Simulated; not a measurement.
The numbers below are computed, except where a source is named.
Species: Sn2+. Configuration: [Kr] 4d10 5s2 (the NIST ground configuration).

Code: a radial shooting solver on a logarithmic mesh with Libxc functionals. Model: scalar-relativistic Kohn-Sham, LDA (Slater exchange, Perdew-Wang correlation), spin-polarised, spherical densities, point nucleus.

Energy parts (eV):
total: -167923.708
kinetic: 175283.719
electron-nucleus: -405379.658
Hartree: 66496.584
exchange-correlation: -4324.352

Orbitals (lengths in bohr, moments of r in powers of bohr; <r^-3> diverges for s and p1/2):
orbital  occ.  eigenvalue (eV)   <r^-3>      <r^4>
1s          2        -28997.95        -  3.416e-06
2s          2        -4393.546        -  0.0005942
2p          6        -3948.316     4692  0.0004268
3s          2        -861.5348        -    0.02663
3p          6        -716.0258    868.4    0.02814
3d         10        -491.3293    119.5    0.02557
4s          2        -151.2484        -     0.8579
4p          6        -107.1462    158.3      1.251
4d         10         -43.3916    14.77      3.657
5s          2         -26.5300        -      44.78
5p          0         -18.1273    15.28      95.11
6s          0          -8.8830        -       1108
5d          0          -8.5486   0.9453      536.7
4f          0          -4.2147  0.02013       3441

The highest occupied level is 5s at -26.530 eV. For comparison, the ionisation energy in NIST's Atomic Spectra Database is 30.506 eV (measured). In exact Kohn-Sham theory the highest level is minus the ionisation energy, but local and semilocal functionals leave it too shallow, through self-interaction and a potential that decays too fast; potentials with the right tail come closer. Summed over all electrons, <r^2> = 34.36 bohr^2, which gives a Langevin (diamagnetic) susceptibility term of -27.2 x 10^-6 cm^3/mol. The density falls to 0.001 e/bohr^3 at r = 3.67 bohr.

The calculation behind this took 0.32 s (wall time) on one thread (processor not recorded).
